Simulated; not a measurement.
Es IV, 96 electrons, occupied as [Rn] 5f10. Calculated with a radial shooting solver on a logarithmic mesh with Libxc functionals: scalar-relativistic Kohn-Sham, PBE, spin-polarised, spherical densities, point nucleus; open shells are filled with parallel spins first (spin-orbit coupling, left out, can overturn this in heavy ions).

Radial electron density D(r) = 4 pi r^2 rho(r):

r (bohr)   D(r) (e/bohr)   spin D(r)
0.0005876          17.46  -0.0000182
0.00079            25.22  -0.0000260
0.001054           35.55  -0.0000362
0.001417           49.66  -0.0000495
0.001889           67.08  -0.0000650
0.00254            88.34  -0.0000824
0.003388           110.6  -0.0000979
0.004555           131.3   -0.000109
0.006075           144.4   -0.000113
0.008168           146.0   -0.000119
0.01089            136.8   -0.000159
0.01465            127.4   -0.000304
0.01954            136.0   -0.000642
0.02627            168.7    -0.00125
0.03503            197.4    -0.00181
0.0471             186.8    0.000288
0.06282            159.1      0.0191
0.08446            174.3       0.110
0.1126             193.2       0.374
0.1514             146.1       0.865
0.202              126.7        1.20
0.2716             143.6       0.747
0.3622             92.91  -0.0000725
0.487              52.13       0.869
0.6495             48.42        3.31
0.8733             32.36        4.44
1.165              18.94        3.19
1.566              10.15        1.34
2.089              3.515       0.330
2.808             0.5874      0.0404
3.745            0.04433     0.00260
5.035           0.001043   0.0000600

D(r) has 4 maxima, at r = 0.00730, 0.0379, 0.107, 0.259 bohr, and minima at 0.0152, 0.0670, 0.186 bohr, inside which lie 1.81, 10.72, 30.18 electrons.

The calculation behind this took 0.41 s of wall time on one thread (processor not recorded).
